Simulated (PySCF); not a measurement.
BCl3H2O, neutral, multiplicity 1. Atoms are numbered in the order given.

```xyz
7

B     -0.0607    -0.0364     0.0000
Cl     0.4163     0.8293     1.5293
Cl     0.2243    -1.8040     0.0000
Cl     0.4163     0.8293    -1.5293
O     -1.7235     0.1592     0.0000
H     -1.9372     0.6905    -0.7875
H     -1.9372     0.6905     0.7875
```

Geometry: ωB97X-D3(BJ)/def2-SVP. The structure was generated by enumeration; whether it is a known compound was not checked.

These are KT2/pcSseg-1 (PySCF) values and carry that method's errors.

GIAO shieldings, no solvent; atoms listed in one row are averaged. δ = σ(ref) − σ: ¹¹B against BF3 (σ = 89.8 ppm); ³⁵Cl against HCl (σ = 945.4 ppm); ¹⁷O against H2O (σ = 330.4 ppm); ¹H against TMS (σ = 31.47 ppm), references at their B3LYP-D3(BJ)/def2-TZVP geometries, non-relativistic (without spin–orbit terms, shifts of atoms bonded to Cl or Br come out too high).

Q: Estimate the chemical shifts. (An estimate is asked for; the answer gives what the named calculation found.)

A: 
```tsv
nucleus	atoms	count	δ (ppm)
¹¹B	B1	1	3.8
³⁵Cl	Cl2, Cl4	2	177.2
³⁵Cl	Cl3	1	160.7
¹⁷O	O5	1	141.4
¹H	H6, H7	2	4.42
```
